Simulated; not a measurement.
A set of 12 reactions (ligand exchange), with CCSD(T)/CBS values in kJ/mol:

```tsv
reaction	ΔE
`C[Se][SiH2]N` + `C=N` → `C=N[SiH2]N` + `C[SeH]`	24.9
`[SiH3][GeH]([SiH3])[Cl]` + `[SiH3]C#CS` → `[SiH3]C#CS[SiH3]` + `[SiH3][GeH2][Cl]`	-37.4
`FC[SiH2][SeH]` + `P[SeH]` → `P[Se][SiH2][SeH]` + `CF`	-91.1
`CN[Si](F)(F)Cl` + HBr → `F[Si](F)(Cl)Br` + CH₃NH₂	-8.3
`[SiH3][Sn]([SiH3])([Cl])[Cl]` + `[NH2][AlH][SeH]` → `[SiH3][NH][AlH][SeH]` + `[SiH3][SnH]([Cl])[Cl]`	-16.2
`O/C([SiH3])=C\I` + `CSBO` → `CSBO[SiH3]` + `O/C=C\I`	-88.1
`C[O][In]([F])[Br]` + NH₃ → `[NH2][In]([F])[Br]` + CH₃OH	5.8
`CBC[SiH2]F` + `NBN` → `CBNBN` + `C[SiH2]F`	-106.4
`CN([SiH3])[SiH2]O` + `NBO` → `NBO[SiH3]` + `CN[SiH2]O`	-36.2
`[CH3][AlH][GeH2][NH2]` + `N[SiH2]N` → `N[SiH2][NH][GeH2][NH2]` + `[CH3][AlH2]`	-9.3
`FB(Cl)[O][InH2]` + `OC(F)(F)F` → `FB(Cl)OC(F)(F)F` + `[OH][InH2]`	55.1
`FC[SiH2][SeH]` + H–F → `FC[SiH2]F` + H₂Se	-65.8
```

Calculated with an electronic-structure code (gas phase, PBE0-D4/def2-TZVP geometries, no zero-point term in ΔE). CBS: MP2 limit from def2 TZ/QZ plus the TZ coupled-cluster correction, frozen cores. This one scheme is used for every species. Double bonds are as drawn, so ΔE can hold a change between cis and trans. DFT in def2-TZVPP. B3LYP here is the variant with VWN-RPA as its local correlation; programs differ in this. Elements past krypton have def2 core potentials. For Br, Ge, I, In, Se, Sn outer-core shells are correlated without core-valence functions, which leaves a few kJ/mol of doubt a bond. Scalar relativity is left out up to krypton. Each species was taken in one conformer, which may not be the lowest.

(1) Give the mean, mean absolute and largest difference (level minus CCSD(T)/CBS, kJ/mol) for: PBE-D4, r2SCAN-D4, PBE0-D4, B3LYP-D4, ωB97M-V, B2PLYP, PBE0, HF/def2-TZVPP, CCSD/def2-TZVPP, CCSD(T)/def2-TZVPP, HF/def2-QZVPP, MP2/def2-QZVPP, SCS-MP2/def2-QZVPP, MP2/CBS(def2). (An estimate is asked.)

The largest T1 diagnostic in the set is 0.017, for `[OH][InH2]` (customary mark 0.02).

CCSD(T)/CBS is a level of theory with its own doubt, and the functionals carry their triple-zeta basis error, so these figures describe this set and don't rank the functionals.

Answers

(1) The program gave:
```json
{"level": "PBE-D4", "mean": "6.1", "mean absolute": "7.6", "largest": "17.9"}
{"level": "r2SCAN-D4", "mean": "1.1", "mean absolute": "2.9", "largest": "8.2"}
{"level": "PBE0-D4", "mean": "3.9", "mean absolute": "4.9", "largest": "12.1"}
{"level": "B3LYP-D4", "mean": "0.2", "mean absolute": "3.0", "largest": "-8.0"}
{"level": "ωB97M-V", "mean": "-0.7", "mean absolute": "2.7", "largest": "8.2"}
{"level": "B2PLYP", "mean": "-2.1", "mean absolute": "3.6", "largest": "-12.5"}
{"level": "PBE0", "mean": "3.1", "mean absolute": "4.8", "largest": "15.4"}
{"level": "HF/def2-TZVPP", "mean": "-9.0", "mean absolute": "12.6", "largest": "-28.2"}
{"level": "CCSD/def2-TZVPP", "mean": "-1.5", "mean absolute": "4.2", "largest": "-8.6"}
{"level": "CCSD(T)/def2-TZVPP", "mean": "-0.6", "mean absolute": "2.7", "largest": "5.1"}
{"level": "HF/def2-QZVPP", "mean": "-9.7", "mean absolute": "13.3", "largest": "-30.6"}
{"level": "MP2/def2-QZVPP", "mean": "-2.0", "mean absolute": "2.9", "largest": "-8.1"}
{"level": "SCS-MP2/def2-QZVPP", "mean": "-3.7", "mean absolute": "4.0", "largest": "-9.5"}
{"level": "MP2/CBS(def2)", "mean": "-1.5", "mean absolute": "3.2", "largest": "-10.2"}
```

Wall-clock times of runs on species here (2 to 14 atoms): PBE-D4/def2-TZVPP single point (47 runs), 0.2 to 16 s each on 2 to 4 threads, plus one NVIDIA H100 GPU for 2 of the runs; B3LYP-D4/def2-TZVPP single point (47 runs), 0.25 to 24 s each on 2 to 4 threads, plus one NVIDIA H100 GPU for 2 of the runs; B97M-V/def2-TZVPP single point (43 runs), 0.45 to 33 s each on 2 to 4 threads; CCSD(T)/def2-QZVPP single point (11 runs), 0.75 s to 6.2 min each on 2 threads, plus one NVIDIA H100 GPU for 3 of the runs; PBE0-D4/def2-TZVP relaxation (47 runs), 0.76 s to 3.4 min each on 2 to 4 threads, plus one NVIDIA H100 GPU for 3 of the runs; PBE0-D4/def2-TZVP vibrational analysis (43 runs), 1.2 s to 7.7 min each on 2 to 4 threads, plus one NVIDIA H100 GPU for one of the runs. They ran on various AMD EPYC, Arm Neoverse and Intel Xeon processors (where recorded). Some hosts and some GPUs were shared with other jobs. The program was a development build.
